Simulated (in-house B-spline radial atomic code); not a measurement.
Binding energies in Ra VII (Ra6+)

NIST's tabulated ground configuration is [Xe] 4f14 5d10 6s2 6p2; each binding energy is the energy of the ion with one electron taken from that subshell, relaxed, less that of the parent. All numbers are computed (Dirac-Hartree-Fock, average of configuration; Fermi nucleus of rms radius 5.7211 fm) with an all-electron radial atomic-structure program (B-spline basis), not measured. Energies include first-order Breit, QED and recoil terms.

| subshell | X-ray name | binding energy (eV) | -ε (eV) | relaxation (eV) |
| --- | --- | --- | --- | --- |
| 2s | L1 | 19315.9 | 19458.3 | 57.5 |
| 3s | M1 | 4906.3 | 4955.2 | 31.1 |
| 3d3/2 | M4 | 3327.3 | 3367.0 | 33.2 |
| 3d5/2 | M5 | 3184.6 | 3221.2 | 32.2 |
| 4s | N1 | 1291.8 | 1308.6 | 12.5 |
| 4d3/2 | N4 | 717.8 | 730.0 | 11.3 |
| 4d5/2 | N5 | 684.5 | 695.7 | 10.8 |
| 4f5/2 | N6 | 363.4 | 374.5 | 11.3 |
| 4f7/2 | N7 | 355.5 | 366.1 | 11.1 |
| 5s | O1 | 332.5 | 336.7 | 3.3 |
| 5d3/2 | O4 | 146.6 | 148.7 | 2.1 |
| 5d5/2 | O5 | 140.9 | 142.8 | 1.9 |
| 6s | P1 | 99.64 | 100.24 | 0.41 |
| 6p | - | 78.53 | 78.86 | 0.26 |

Relaxation = -ε minus the binding energy without Breit, QED and recoil terms.

Emission lines follow as differences of binding energies, with λ = 12398.42 eV·Å / E:

```
 line          holes  energy (eV)  wavelength (Å)
M5-N7  3d5/2 → 4f7/2       2829.1          4.3825
M4-N6  3d3/2 → 4f5/2       2963.9          4.1831
```

What does it cost to remove both a 4d5/2 and a 6p electron?

778.54 eV, which is 15.51 eV more than the two single binding energies together.

What does it cost to remove both a 4d3/2 and a 5d5/2 electron?

882.77 eV, which is 24.04 eV more than the two single binding energies together.

What does it cost to remove two 3s electrons?

9907.2 eV, which is 94.68 eV more than the two single binding energies together.

Cost: 37 timed runs behind this took 2.1 to 2.6 s of wall time each (median 2.2 s), on one thread (processor not recorded).
